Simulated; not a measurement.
A set of 12 reactions (group exchange), with CCSD(T)/CBS values in kJ/mol:

| reaction | ΔE |
| --- | --- |
| `BOC(C)[SiH3]` + `O[CH2][GeH3]` → `B[CH](O)[GeH3]` + `CC(O)[SiH3]` | 127.4 |
| `[AlH2][SiH2][ZnH]` + `CSC` → `[AlH2][SiH3]` + `CS[CH2][ZnH]` | 55.2 |
| `O[SiH](F)O[SiH2]Cl` + `COCF` → `CO[SiH2]O[SiH](O)F` + `FCCl` | 19.1 |
| `C[SiH](N)CS` + `N=[C](O)[GeH2][NH2]` → `C[SiH](N)[GeH2][NH2]` + `N=C(O)CS` | -1.9 |
| `CB(C)O[SiH3]` + `CCl` → `CB(C)CCl` + `O[SiH3]` | 131.2 |
| `C[SiH2][BH][ZnH]` + CH₃SH → `S[CH2][ZnH]` + `B[SiH2]C` | 5.9 |
| `C[CH2][AlH][Br]` + `CC#CCCC` → `CC#CCCCC` + `[CH3][AlH][Br]` | -16.7 |
| `C[O][SbH][NH2]` + `CC(=O)C(C)C` → `C[O][SbH][CH](C)C` + `CC(N)=O` | -14.9 |
| `[Cl][Zr]([Cl])([Cl])[Cl]` + `C=C(F)NC` → `C[NH][Zr]([Cl])([Cl])[Cl]` + `C=C(F)Cl` | 116.2 |
| `C#C[NH][SnH3]` + `C/C=N\[SiH3]` → `[SiH3]/N=[CH]\[SnH3]` + `C#CNC` | 83.2 |
| `N[Si]1(F)CS1` + `O[SiH3]` → `F[Si]1([SiH3])CS1` + `NO` | 382.6 |
| `[OH][Sn][F]` + `CCCF` → `C[CH2][Sn][F]` + `OCF` | 133.9 |

Gas-phase electronic energies from the program, PBE0-D4/def2-TZVP geometries. CBS: MP2 limit from def2 TZ/QZ plus the TZ coupled-cluster correction, frozen cores. This one scheme is used for every species. Double bonds are as drawn, so ΔE can hold a change between cis and trans. DFT in def2-TZVPP. B3LYP here is the variant with VWN-RPA as its local correlation; programs differ in this. Elements past krypton have def2 core potentials. For Br, Ge, Sb, Sn, Zr outer-core shells are correlated without core-valence functions, which leaves a few kJ/mol of doubt a bond. Scalar relativity is left out up to krypton. One conformer a species, not always the lowest.

(1) Give the mean, mean absolute and largest difference (level minus CCSD(T)/CBS, kJ/mol) for: PBE-D4, PBE0-D4, B3LYP-D4, ωB97X-V, ωB97M-V, B2PLYP, r2SCAN, HF/def2-TZVPP, SCS-MP2/def2-TZVPP, CCSD(T)/def2-TZVPP, HF/def2-QZVPP, MP2/def2-QZVPP, MP2/CBS(def2), CCSD/CBS(def2). (Estimate.)

The largest T1 diagnostic in the set is 0.018, for `[OH][Sn][F]` (customary mark 0.02).

CCSD(T)/CBS is a level of theory with its own doubt, and the functionals carry their triple-zeta basis error, so these figures describe this set and don't rank the functionals.

## Answers

(1) The program gave:
```json
{"level": "PBE-D4", "mean": "-7.4", "mean absolute": "11.2", "largest": "-49.4"}
{"level": "PBE0-D4", "mean": "-4.0", "mean absolute": "9.2", "largest": "-29.3"}
{"level": "B3LYP-D4", "mean": "-1.1", "mean absolute": "4.6", "largest": "-15.1"}
{"level": "ωB97X-V", "mean": "-0.5", "mean absolute": "3.7", "largest": "-16.6"}
{"level": "ωB97M-V", "mean": "-0.1", "mean absolute": "2.5", "largest": "-5.3"}
{"level": "B2PLYP", "mean": "1.1", "mean absolute": "2.0", "largest": "5.2"}
{"level": "r2SCAN", "mean": "-1.3", "mean absolute": "5.0", "largest": "-12.0"}
{"level": "HF/def2-TZVPP", "mean": "10.0", "mean absolute": "11.8", "largest": "33.1"}
{"level": "SCS-MP2/def2-TZVPP", "mean": "1.0", "mean absolute": "3.7", "largest": "11.4"}
{"level": "CCSD(T)/def2-TZVPP", "mean": "-1.3", "mean absolute": "2.1", "largest": "-8.1"}
{"level": "HF/def2-QZVPP", "mean": "10.8", "mean absolute": "12.0", "largest": "34.3"}
{"level": "MP2/def2-QZVPP", "mean": "1.3", "mean absolute": "4.5", "largest": "21.5"}
{"level": "MP2/CBS(def2)", "mean": "1.6", "mean absolute": "5.0", "largest": "22.8"}
{"level": "CCSD/CBS(def2)", "mean": "1.6", "mean absolute": "1.9", "largest": "6.2"}
```

Wall-clock times of runs on species here (4 to 19 atoms): PBE-D4/def2-TZVPP single point (47 runs), 0.4 to 7.5 s each on 2 to 4 threads, plus one NVIDIA H100 GPU for 7 of the runs; B3LYP-D4/def2-TZVPP single point (47 runs), 0.5 to 10 s each on 2 to 4 threads, plus one NVIDIA H100 GPU for 7 of the runs; wB97X-V/def2-TZVPP single point (47 runs), 0.9 to 16 s each on 2 to 4 threads, plus one NVIDIA H100 GPU for 7 of the runs; CCSD(T)/def2-QZVPP single point (7 runs), 3.9 to 86 s each on 2 to 4 threads, plus one NVIDIA H100 GPU for 3 of the runs; PBE0-D4/def2-TZVP relaxation (46 runs), 2.7 s to 5 min each on 2 to 4 threads, plus one NVIDIA H100 GPU for 7 of the runs; PBE0-D4/def2-TZVP vibrational analysis (33 runs), 7.5 s to 5.7 min each on 2 to 4 threads, plus one NVIDIA H100 GPU for 2 of the runs. They ran on various AMD EPYC, Arm Neoverse and Intel Xeon processors (where recorded). Some hosts and some GPUs were shared with other jobs. The program was a development build.
